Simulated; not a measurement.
Results of a calculation; reference values are marked as such.
Species: the curium ion Cm45+. Configuration: [Kr] 4d10 5s2 5p3 (not the ground configuration).

Level of theory: Dirac Kohn-Sham, BLYP, spin-unpolarised, spherical densities, finite nucleus; open shells fill j = l - 1/2 first; Fermi nuclear charge, rms radius 5.8153 fm (a radial shooting solver on a logarithmic mesh with Libxc functionals).

Energy parts (hartree):
part                       energy
total                 -29984.8633
kinetic                37955.0590
electron-nucleus      -74406.7742
Hartree                 6896.9996
exchange-correlation    -430.1477

Orbitals (lengths in bohr, moments of r in powers of bohr):
orbital  occ.  eigenvalue (hartree)      <r>
1s1/2       2             -4793.969  0.01281
2s1/2       2             -972.9831  0.05292
2p1/2       2             -943.2377  0.04256
2p3/2       4             -769.2228  0.05335
3s1/2       2             -306.1005   0.1373
3p1/2       2             -292.5155   0.1285
3p3/2       4             -251.4060   0.1473
3d3/2       4             -230.0904   0.1267
3d5/2       6             -221.9514   0.1321
4s1/2       2             -129.0781   0.2831
4p1/2       2             -122.9251   0.2786
4p3/2       4             -110.1388   0.3087
4d3/2       4             -100.5789   0.2971
4d5/2       6             -98.08244   0.3053
4f5/2       0             -86.58723   0.2771
4f7/2       0             -85.81967   0.2807
5s1/2       2             -68.90259   0.5053
5p1/2       2             -65.99102   0.5076
5p3/2       1             -60.99485   0.5491
5d3/2       0             -56.47084   0.5510
5d5/2       0             -55.47738   0.5617
6s1/2       0             -43.15541   0.8029

The highest occupied level is 5p3/2 at -1659.8 eV. The configuration is held as typed, so some empty levels lie below it. Summed over all electrons, <r^2> = 3.729 bohr^2, which gives a Langevin (diamagnetic) susceptibility term of -2.95 x 10^-6 cm^3/mol.

Run time: the calculation behind this took 0.17 s of wall time on one thread (processor not recorded).
